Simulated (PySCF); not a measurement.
**Nuclear quadrupole coupling in (Me2Al-mu-Ph)2**

Compound: (Me2Al-mu-Ph)2, C16H22Al2.
Cartesian coordinates in Å at the PBE0-D3(BJ)/def2-SVP level; atoms count from 1:
```xyz
40
C16H22Al2 angstrom
Al     0.5773    1.0632   -0.5842
C      1.9474    0.8099   -1.9710
C     -0.0096    2.8449    0.0056
C     -1.1730   -0.0202   -1.1990
C     -2.3648    0.7386   -1.1567
C     -3.3105    0.6859   -2.1774
C     -3.0898   -0.1353   -3.2823
C     -1.9258   -0.9002   -3.3626
C     -0.9879   -0.8397   -2.3362
Al    -0.6642   -0.9518    0.6658
C     -1.9869   -0.3657    1.9974
C     -0.2996   -2.8474    0.2961
C      1.2057   -0.0206    1.1599
C      2.3428   -0.8378    0.9643
C      3.3758   -0.9000    1.8946
C      3.3027   -0.1388    3.0616
C      2.1986    0.6807    3.2923
C      1.1712    0.7352    2.3538
H      2.9013    1.2735   -1.6677
H      2.1569   -0.2490   -2.1945
H      1.6351    1.2854   -2.9163
H     -0.4244    3.4207   -0.8391
H     -0.7856    2.8131    0.7886
H      0.8378    3.4227    0.4119
H     -2.5556    1.3875   -0.2977
H     -4.2216    1.2855   -2.1121
H     -3.8295   -0.1804   -4.0860
H     -1.7516   -1.5450   -4.2273
H     -0.0831   -1.4486   -2.4184
H     -1.7366   -0.7575    2.9979
H     -2.9929   -0.7395    1.7418
H     -2.0610    0.7309    2.0873
H      0.0282   -3.3689    1.2113
H     -1.2079   -3.3569   -0.0676
H      0.4848   -3.0007   -0.4633
H      2.4197   -1.4432    0.0567
H      4.2403   -1.5429    1.7123
H      4.1115   -0.1854    3.7955
H      2.1390    1.2778    4.2054
H      0.3134    1.3832    2.5523
```

Field gradients from the PBE0/pcSseg-1 (pcSseg-2 on Al) density (PySCF, non-relativistic), principal values in atomic units, ordered |Vxx| ≤ |Vyy| ≤ |Vzz|:

```
atom     Vxx     Vyy      Vzz
 Al1  0.1455  0.5899  -0.7354
Al10  0.1476  0.5884  -0.7359
```

Question: Find the asymmetry η = (Vxx − Vyy)/Vzz and the couplings χ = eQV/h (234.96 MHz × Q in barn × V in au), with Q(27Al) = 0.1466 b.

Answer: 
```csv
atom,environment,nucleus,η,χzz (MHz),χxx (MHz),χyy (MHz)
Al1,aluminium bonded to 4 C,27Al,0.60,-25.33,5.01,20.32
Al10,aluminium bonded to 4 C,27Al,0.60,-25.35,5.08,20.27
```

Question: What is Vzz at Al10 in SI units (1 au = 9.71736 × 10²¹ V/m²)?

Answer: -0.7359 au = -7.151 × 10²¹ V/m².

Were the hydrogens deuterons (Q(2H) = 0.00286 b), χzz would run from 200 kHz (H25, H40, H29 and H36) to 204 kHz (H20, H35, H28, H37 and 4 more).

The structure is a single PBE0-D3(BJ)/def2-SVP conformer in the gas phase; no vibrational or solvent corrections. The small basis limits the accuracy of the gradients.

The PBE0/pcSseg-1 Al:pcSseg-2 NMR shielding run behind this (40 atoms in its input) took 3 min of wall time on 2 threads of Intel Xeon 6975P-C, with a peak memory of 4.8 GiB. The host was shared, so the time is rough.
